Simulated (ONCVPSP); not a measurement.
# Building the ONCV potential for Al (PBEsol, fully relativistic).

* Element: aluminium
* Generator: ONCVPSP 4.0.1
* Type: optimised norm-conserving Vanderbilt (ONCV)
* Functional: PBEsol
* Relativity: fully relativistic
* Frozen core: [Ne]
* Valence charge: 3
* Reference configuration: 3s2 3p1
* Partial waves: 3s: rc 1.95 bohr, ncon 4, nbas 7, qcut 3.3 1/bohr, 2 projectors, debl 3.5 Ha; 3p: rc 1.85 bohr, ncon 4, nbas 9, qcut 4.9 1/bohr, 2 projectors, debl 0.6 Ha
* Local potential: polynomial inside 1.85 bohr (lpopt 5, dvloc0 0 Ha)
* Core correction: none

Open shells are filled in proportion to 2j + 1.

All-electron outer shells of the reference configuration (PBEsol, scalar-relativistic, ld1.x):

| shell | level (eV) | outermost node (bohr) | outermost maximum (bohr) |
| --- | --- | --- | --- |
| 2s | -107.85 | 0.16 | 0.50 |
| 2p | -69.54 | – | 0.43 |
| 3s | -7.71 | 0.80 | 2.09 |
| 3p | -2.69 | 0.82 | 2.64 |

**Question.** Does the generator finish with these settings?

**Answer.** Yes, a potential is produced and its reference levels are reproduced.

**Question.** Estimate the cutoffs (Ha) at which the residual kinetic energy of the hardest occupied pseudo-wave falls to 1 and 0.1 mHa per electron.

**Answer.** 5.6 Ha and 22 Ha. The cutoffs count occupied waves only; projector 2 of the s channel, the hardest unoccupied one, needs 33 Ha at the loose tolerance.

**Question.** Does the potential have ghost states?

**Answer.** No bound ghost flagged; GHOST(+) flagged for s at 148.6 eV.

**Question.** Which valence shell sets the plane-wave cutoff?

**Answer.** 3s: 6 Ha for 1 mHa per electron, against 2 Ha for 3p.

**Question.** Tests: 3s2 3p0; 3s1 3p0; 3s2 3p0.5; 3s0 3p3. Which has the largest error in its energy relative to the reference configuration, and how large is it?

**Answer.** 3s0 3p3, with +14 meV (all-electron minus pseudo) on +10.41 eV.

Timing: the ONCVPSP run behind this took 3.1 s (wall time) on one thread (processor not recorded).
